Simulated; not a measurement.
`[CH3][Ge][O][SiH3]` + HCl → `[CH3][Ge][Cl]` + `O[SiH3]`  (ligand exchange at a Ge–O bond)

Gas-phase electronic energies from the program, PBE0-D4/def2-TZVP geometries. CCSD(T)/CBS is the MP2 limit (def2-TZVPP, def2-QZVPP) plus CCSD(T) − MP2 in def2-TZVPP, frozen cores. This one scheme is used for every species. Functionals use def2-TZVPP. HSE06 is defined as in plane-wave codes. For Ge outer-core shells are correlated without core-valence functions, which leaves a few kJ/mol of doubt a bond. Scalar relativity is left out up to krypton. One conformer a species, not always the lowest.

(1) Is it downhill or uphill in electronic energy at CCSD(T)/CBS, and by how much? (Best estimate.)

(2) What do these levels give: LDA (SPW92), PBE-D4, BLYP-D4, PBE0-D4, r2SCANh-D4, r2SCAN0-D4, r2SCANh, HSE06, CCSD/def2-SVP, HF/def2-TZVPP, MP2/def2-TZVPP, HF/def2-QZVPP? (Best estimate.)

Largest T1 diagnostic among the species: 0.013.

Answers

(1) Computed: Downhill: ΔE = -6.6 kcal/mol.

(2) The calculation gave: LDA (SPW92) -7.7, PBE-D4 -8.3, BLYP-D4 -6.9, PBE0-D4 -8.7, r2SCANh-D4 -8.0, r2SCAN0-D4 -8.3, r2SCANh -8.2, HSE06 -9.4, CCSD/def2-SVP -3.8, HF/def2-TZVPP -8.5, MP2/def2-TZVPP -5.8, HF/def2-QZVPP -8.2 kcal/mol.

In def2-TZVPP, CCSD(T) changes the Hartree–Fock value by +3.0 kcal/mol (the triples alone add +0.3 kcal/mol) and MP2 changes it by +2.7 kcal/mol. The D4 term adds +1.0 kcal/mol with B3LYP and +0.6 kcal/mol with PBE0; it sums over pairs of atoms, weighted by their polarisabilities, and B3LYP, whose exchange is more repulsive, gets the larger term.

B3LYP here is the variant with VWN-RPA as its local correlation; programs differ in this.

Wall times of runs on species here (2 to 10 atoms): CCSD(T)/def2-QZVPP single point, 0.95 s; CCSD(T)/def2-SVP single point (4 runs), 0.1 to 15 s each; PBE0-D4/def2-TZVPP single point (4 runs), 0.2 to 6.5 s each; r2SCAN0-D4/def2-TZVPP single point (4 runs), 0.55 to 10 s each; PBE0-D4/def2-TZVP relaxation (4 runs), 0.65 to 70 s each; PBE0-D4/def2-TZVP vibrational analysis (4 runs), 1.5 s to 7.9 min each. They ran on 2 threads (processor not recorded). The program was a development build.
